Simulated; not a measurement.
Program: an electronic-structure code.

The input (input.yaml):

```yaml
crystal:
  periodic: [false, false, false]
  atoms:
    - { symbol: C, position_ang: [2.696069, 0.850073, -0.632951] }
    - { symbol: C, position_ang: [1.187264, 0.880452, -0.253776] }
    - { symbol: Si, position_ang: [0.210408, -0.568412, -0.988253] }
    - { symbol: Si, position_ang: [-1.956695, -0.520939, -0.360632] }
    - { symbol: Si, position_ang: [-2.244034, -0.637076, 1.871059] }
    - { symbol: H, position_ang: [2.831558, 0.892501, -1.730682] }
    - { symbol: H, position_ang: [3.179623, -0.07593, -0.267069] }
    - { symbol: H, position_ang: [3.23442, 1.71111, -0.191188] }
    - { symbol: H, position_ang: [1.094173, 0.87381, 0.849552] }
    - { symbol: H, position_ang: [0.749251, 1.837079, -0.598522] }
    - { symbol: H, position_ang: [0.839174, -1.809789, -0.553842] }
    - { symbol: H, position_ang: [0.328553, -0.516541, -2.440462] }
    - { symbol: H, position_ang: [-2.577462, 0.700331, -0.857925] }
    - { symbol: H, position_ang: [-2.66884, -1.623792, -0.994151] }
    - { symbol: H, position_ang: [-1.520311, 0.427798, 2.550454] }
    - { symbol: H, position_ang: [-3.647841, -0.519376, 2.238477] }
    - { symbol: H, position_ang: [-1.75441, -1.9017, 2.399912] }
magnetization:
  spin_polarized: true
basis:
  gaussian: { orbitals: STO-3G }
hamiltonian:
  xc: pbe
  dispersion: d4
md:
  timestep: 0.5
  n_steps: 25
  ensemble: nvt_langevin
  temperature: 1500.0
  initial_velocities: maxwell_boltzmann
  seed: 615794
  masses: [{ species: H, mass: 3.016 }]
  temperature_schedule: [{ n_steps: 500, end_temperature: 100.0 }]
```

Run as:

```bash
$ dft run input.yaml --threads 1 --pin off --max-ram 2048MiB --backend cpu --events-out ev --progress --plain --runs-dir out
```

Question: Does this input run?

Answer: The input was rejected before any iteration.

```
Error: invalid value for `md.temperature_schedule`: takes 500 steps (the sum of its n_steps), more than the run's md.n_steps: 25 — raise that, or shorten the schedule
```

Run time: the PBE-D4/STO-3G dynamics run behind this (17 atoms in its input) lasted 0.04 s of wall time on one thread of Arm Neoverse N1. The host was shared, so the time is rough. The program was a development build.
